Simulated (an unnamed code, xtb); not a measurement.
One start relaxed at several levels (xtb for GFN2-xTB, else the unnamed code in def2-TZVP; the unnamed code runs restricted): FH3O2Si2, drawn as O=[SiH]O[SiH2]F.

```xyz
8

Si     0.4850     0.6682    -1.4904
O      0.3328    -0.7649    -0.5172
Si    -0.2910    -0.6726     1.1029
F     -1.8689    -0.0781     1.0687
O      0.0607     2.0679    -0.9148
H      1.0147     0.5695    -2.8584
H      0.5546     0.2244     1.9049
H     -0.2880    -2.0144     1.7040
```
Charge 0, spin multiplicity 1.

Bonds are judged by distance (1.2 times the sum of covalent radii, 1.32 for bridging hydrogen, 1.5 where pieces are held stiffly; atoms across a flat four-ring of two O, N, S or halogen bridges, and doubly bridged s-block atoms, are not joined).

```
level                                                    first stationary point  lowering from it (kcal/mol)  final structure  point group  F–Si bonds (Å)  O–Si bonds (Å)  Si–H bonds (Å)  lowest mode (cm⁻¹)  rough cost (core-s, shared machine)
--------  ---------------------------------------------------------------------  ---------------------------  ---------------  -----------  --------------  --------------  --------------  ------------------  -----------------------------------
GFN2-xTB                                                                minimum                          0.0       same bonds           C1           1.604  1.503 to 1.616  1.440 to 1.449                  30                                    -
PBE                                                                     minimum                          0.0       same bonds           C1           1.607  1.529 to 1.664  1.483 to 1.484                  20                                  200
PBE0      very flat minimum (lowest mode 16 cm⁻¹; its symmetry is not resolved)                          0.0       same bonds           C1           1.588  1.510 to 1.645  1.472 to 1.474                  16                                  600
```

PBE: Another start of this set ends 35.5 kcal/mol lower at this level (F[SiH]1O[SiH2]O1; Cs).
PBE0: Another start of this set ends 40.5 kcal/mol lower at this level (F[SiH]1O[SiH2]O1; Cs).
